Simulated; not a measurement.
`[F][Zn][GaH2]` + `C#C[Se]C` → `C[Se][GaH2]` + `C#[C][Zn][F]` at 298.15 K and 1 bar (redistribution).

Program: an electronic-structure code. Geometries: PBE0-D4/def2-TZVP. ΔE: electronic, gas phase. CBS: MP2 limit from def2 TZ/QZ plus the TZ coupled-cluster correction, frozen cores. For Ga, Se outer-core shells are correlated without core-valence functions, which leaves a few kJ/mol of doubt a bond. Scalar relativity is left out up to krypton.

| species | CCSD(T)/CBS energy (Eh) | H − E (kJ/mol) | S (J/(mol·K)) |
| --- | --- | --- | --- |
| `[F][Zn][GaH2]` | -3803.33937 | 56.9 | 315.3 |
| `C#C[Se]C` | -2517.18965 | 164.5 | 316.9 |
| `C[Se][GaH2]` | -4365.72567 | 153.6 | 336.2 |
| `C#[C][Zn][F]` | -1954.85244 | 70.5 | 287.0 |

H − E and S are ideal-gas, rigid-rotor, harmonic terms from PBE0-D4/def2-TZVP. 1 Eh = 2625.50 kJ/mol, R = 8.31446 J/(mol·K).

**Question.** By hand: ΔE, ΔH, ΔS and ΔG.

**Answer.** ΔE = (-4365.72567) + (-1954.85244) − (-3803.33937) − (-2517.18965) = -0.04909 Eh = -128.9 kJ/mol. Δ(H − E) = 153.6 + 70.5 − 56.9 − 164.5 = 2.7, so ΔH = -126.2 kJ/mol. ΔS = 336.2 + 287.0 − 315.3 − 316.9 = -9.0 J/(mol·K). ΔG = -126.2 − 298.15 × (-9.0)/1000 = -123.5 kJ/mol.

**Question.** By hand: the equilibrium constant, and the temperature at which ΔG would vanish if ΔH and ΔS stayed fixed.

**Answer.** log₁₀ K = −ΔG/(RT ln 10) = 21.6. ΔG = 0 at ΔH/ΔS = 14022 K, far beyond where these terms or the molecules hold.

The number of gas molecules stays the same, so ΔS is small and ΔH decides. A doubt of 5 kJ/mol in ΔE shifts log₁₀ K by 0.9 here. These are equilibria of isolated gas molecules and say nothing of rates. Largest T1 diagnostic: 0.017 (customary marks: 0.02 for closed shells, 0.045 for open ones).

Wall times of runs on species here (5 to 8 atoms): PBE0-D4/def2-TZVP relaxation (4 runs), 15 to 37 s each; PBE0-D4/def2-TZVP vibrational analysis (4 runs), 67 s to 2.3 min each. They ran on 2 to 4 threads of Arm Neoverse V1 or Arm Neoverse V2. The hosts were shared with other jobs. The program was a development build.
